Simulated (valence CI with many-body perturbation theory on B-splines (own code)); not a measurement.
# Es17+: E2, M1 decay

Calculated by configuration interaction combined with many-body perturbation theory (CI+MBPT): four valence electrons over a frozen Dirac-Fock core [Xe] 4f14 5d10, radial functions for each j: 8 s, 8 p, 9 d, 9 f, 6 g, 3 h, 2 i, with the one-electron correlation potential Σ1 (screened to all orders), the two-electron term Σ2, the three-electron term Σ3, Breit, model QED; selected single and double excitations, second order for the rest, scaled by the run's own slope (own B-spline code, finite nucleus).

No measured spectrum was set against this ion. As an estimate, terms of the open shell hold to a few per cent of their energy, and close levels can change places; configurations with another count of f electrons can be misplaced by thousands of cm⁻¹. Core correlation moves these levels by up to 20000 cm⁻¹, and in measured spectra 5 to 20 % of such shifts remained as error; rates that hang on mixing are uncertain with them.

Lines 51 to 80 of 80 in falling wavelength, among levels below 267650 cm⁻¹, chosen from the decays that carry over 1 % of a level's rate. Wavelengths and rates use the calculated energies, so an error of 2000 cm⁻¹ moves a line at 469.5 Å by 0.94 % and its rate by three times that or more. Electric multipoles are in the length gauge, E1 and E2 with the static RPA response of the core. Weak lines are less certain than strong ones. Lines between different terms over intervals too small for the method are left out, as are lines whose strength nearly cancels. The highest levels of a list are the least certain.

Levels are named by their leading jj configuration (3d3/2^4 stands for four electrons in 3d with j = 3/2), which in mixed levels can hold well under half, so a name can repeat and another be missing.

```
λ vac (Å)                   Upper                   Lower  Type   A (s⁻¹)  Branch %
    469.5  (5f5/2 6s^2 6p3/2) J=3  (5f5/2 5f7/2 6s^2) J=2    M1  3.76e+03       1.7
    463.8  (5f5/2 6s^2 6p3/2) J=4  (5f7/2 6s^2 6p1/2) J=3    M1  4.81e+03       1.9
    454.1  (5f5/2 6s^2 6p3/2) J=2  (5f5/2 5f7/2 6s^2) J=2    E2  7.38e+03       3.3
    454.1  (5f5/2 6s^2 6p3/2) J=2  (5f5/2 5f7/2 6s^2) J=2    M1  6.53e+03       3.0
    449.9  (5f5/2 6s^2 6p3/2) J=3  (5f5/2 6s^2 6p1/2) J=2    M1  3.62e+04      16.2
    449.9  (5f5/2 6s^2 6p3/2) J=3  (5f5/2 6s^2 6p1/2) J=2    E2  8.90e+03       4.0
    436.4  (5f5/2 6s^2 6p3/2) J=3  (5f5/2 5f7/2 6s^2) J=3    M1  9.41e+03       4.2
    435.8  (5f5/2 6s^2 6p3/2) J=2  (5f5/2 6s^2 6p1/2) J=2    M1  6.40e+04      29.0
    435.8  (5f5/2 6s^2 6p3/2) J=2  (5f5/2 6s^2 6p1/2) J=2    E2  2.35e+03       1.1
    432.7  (5f5/2 6s^2 6p3/2) J=4  (5f5/2 5f7/2 6s^2) J=6    E2  1.39e+04       5.4
    432.2  (5f5/2 6s^2 6p3/2) J=3  (5f5/2 5f7/2 6s^2) J=4    E2  8.81e+03       3.9
    429.0  (5f5/2 6s^2 6p3/2) J=4  (5f5/2 6s^2 6p1/2) J=2    E2  1.38e+04       5.4
    427.8  (5f5/2 6s^2 6p3/2) J=3  (5f5/2 6s^2 6p1/2) J=3    M1  5.03e+04      22.5
    427.8  (5f5/2 6s^2 6p3/2) J=3  (5f5/2 6s^2 6p1/2) J=3    E2  2.26e+04      10.1
    424.6  (5f5/2 6s^2 6p3/2) J=3  (5f5/2 5f7/2 6s^2) J=5    E2  1.21e+04       5.4
    423.1  (5f5/2 6s^2 6p3/2) J=2  (5f5/2 5f7/2 6s^2) J=3    E2  2.64e+04      11.9
    423.1  (5f5/2 6s^2 6p3/2) J=2  (5f5/2 5f7/2 6s^2) J=3    M1  3.84e+03       1.7
    419.1  (5f5/2 6s^2 6p3/2) J=2  (5f5/2 5f7/2 6s^2) J=4    E2  8.50e+03       3.8
    416.7  (5f5/2 6s^2 6p3/2) J=4  (5f5/2 5f7/2 6s^2) J=3    M1  2.01e+04       7.8
    415.0  (5f5/2 6s^2 6p3/2) J=2  (5f5/2 6s^2 6p1/2) J=3    M1  2.02e+04       9.1
    415.0  (5f5/2 6s^2 6p3/2) J=2  (5f5/2 6s^2 6p1/2) J=3    E2  1.51e+04       6.8
    412.8  (5f5/2 6s^2 6p3/2) J=4  (5f5/2 5f7/2 6s^2) J=4    E2  3.97e+03       1.5
    408.8  (5f5/2 6s^2 6p3/2) J=4  (5f5/2 6s^2 6p1/2) J=3    M1  7.78e+04      30.2
    408.8  (5f5/2 6s^2 6p3/2) J=4  (5f5/2 6s^2 6p1/2) J=3    E2  1.03e+04       4.0
    405.9  (5f5/2 6s^2 6p3/2) J=4  (5f5/2 5f7/2 6s^2) J=5    E2  5.44e+03       2.1
    402.0  (5f5/2 6s^2 6p3/2) J=3      (5f5/2^2 6s^2) J=2    E2  5.74e+03       2.6
    402.0  (5f5/2 6s^2 6p3/2) J=3      (5f5/2^2 6s^2) J=2    M1  4.45e+03       2.0
    390.7  (5f5/2 6s^2 6p3/2) J=2      (5f5/2^2 6s^2) J=2    M1  7.91e+03       3.6
    379.0  (5f5/2 6s^2 6p3/2) J=2      (5f5/2^2 6s^2) J=4    E2  8.26e+03       3.7
    373.9  (5f5/2 6s^2 6p3/2) J=4      (5f5/2^2 6s^2) J=4    E2  4.12e+03       1.6
```

The calculation behind this took 9.9 min of wall time on one thread of Intel Xeon at 2.3 GHz. The host was shared with other jobs, which can slow a run.
